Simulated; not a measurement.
Geometry optimisation, RKS PBE-D4/def2-SVP.

The input (input.yaml):

```yaml
crystal:
  periodic: [false, false, false]
  atoms:
    - { symbol: Si, position_ang: [-0.950704, 0.001655, 0.14569] }
    - { symbol: H, position_ang: [1.319205, 0.007674, 1.53202] }
    - { symbol: C, position_ang: [2.070067, 0.017178, 0.714148] }
    - { symbol: H, position_ang: [2.201714, -1.009824, 0.324172] }
    - { symbol: H, position_ang: [1.746045, 0.693852, -0.099378] }
    - { symbol: H, position_ang: [3.024222, 0.38919, 1.136713] }
    - { symbol: F, position_ang: [-0.569824, 1.21479, -0.907718] }
    - { symbol: F, position_ang: [-0.482725, -1.314515, -0.727447] }
basis:
  gaussian: { orbitals: def2-SVP }
hamiltonian:
  xc: pbe
  dispersion: d4
relax:
  f_tol: 0.03
  max_steps: 50
```

Command:

```bash
$ dft run input.yaml --threads 1 --pin off --max-ram 2048MiB --backend cpu --events-out ev --progress --plain --runs-dir out
```

Q: Where does it end, and by what steps?

A: The forces met the threshold. The force dipped under the threshold on the way, but the program's further checks kept it going. After 12 steps the energy has fallen by 0.023 eV; H2 moved furthest, 0.38 Å.

| step | energy less start (eV) | largest force component (eV/Å) | accepted |
| --- | --- | --- | --- |
| 0 | 0.0000 | 0.157 | yes |
| 1 | -0.0092 | 0.405 | yes |
| 2 | -0.0149 | 0.292 | yes |
| 3 | -0.0164 | 0.214 | yes |
| 4 | 0.0018 | 0.680 | no |
| 5 | -0.0199 | 0.109 | yes |
| 6 | -0.0212 | 0.024 | yes |
| 7 | -0.0211 | 0.154 | no |
| 8 | -0.0217 | 0.025 | yes |
| 9 | -0.0219 | 0.115 | yes |
| 10 | -0.0224 | 0.045 | yes |
| 11 | -0.0228 | 0.006 | yes |
| 12 | -0.0230 | 0.011 | yes |

```xyz
8
Properties=species:S:1:pos:R:3
Si -1.095 -0.087 -0.006
H 1.594 0.132 1.767
C 2.127 0.077 0.797
H 1.894 -0.880 0.294
H 1.818 0.920 0.151
H 3.216 0.140 0.982
F -0.638 1.110 -1.042
F -0.557 -1.413 -0.824
```

Time of the run: 24 s on 1 thread of Arm Neoverse V2 (shared host), peak memory 0.14 GiB.
